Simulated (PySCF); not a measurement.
## A small calculation by hand: oscillator strength and radiative lifetime

In(H)3(OH2) (H₅InO), SMILES O.[InH3] (of its parts, which are bonded in the computed structure), neutral, multiplicity 1.

The structure is a stationary point at r2SCAN-D4/def2-TZVP. The def2 effective core potentials stand for the cores of In; spin–orbit coupling is left out.

TDDFT-LC-ωPBE/def2-SVPD (PySCF) puts the first singlet state with f over 0.02 at 7.63 eV (vertical), with the transition dipole (0.000, 0.000, -1.039) in atomic units.

### Question
Find the oscillator strength, the wavelength and the radiative lifetime that this transition would have in vacuum if emission retraced absorption.

### Answer

|μ|² = 1.0795 au, so |μ| = 2.64 D. ΔE = 7.63/27.211 = 0.2804 hartree. f = (2/3) ΔE |μ|² = 0.202 (the program prints 0.202).
λ = 1239.84/7.63 = 162 nm; ν = 61540 cm⁻¹.
Einstein's coefficient A = 0.6670 ν² f s⁻¹ (ν in cm⁻¹) = 5.1e8 s⁻¹, so τ = 1/A = 2.0 ns. This state is S3; the lower singlets have f = 0.007, 0.010. The figure is the radiative limit of this one transition; relaxation, internal conversion, crossing to triplets and a medium change what is measured.
